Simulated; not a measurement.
Species: the actinium ion Ac+. Configuration: [Rn] 7s2. All-electron calculation, Dirac Kohn-Sham, PBEsol, spin-unpolarised, spherical densities, finite nucleus; Fermi nuclear charge, rms radius 5.6697 fm. Program: a radial shooting solver on a logarithmic mesh with Libxc functionals.

X-ray form factor f0, the Fourier transform of the density (f0(0) = 88):

sin(theta)/lambda (1/angstrom),f0 (electrons)
0.05,86.489
0.1,82.874
0.15,78.614
0.2,74.369
0.25,70.277
0.3,66.406
0.4,59.509
0.5,53.644
0.6,48.552
0.8,40.228
1,33.903
1.25,27.788
1.5,23.014
2,16.901

Run time: the run behind this needed 0.19 s of wall time on one thread (processor not recorded).
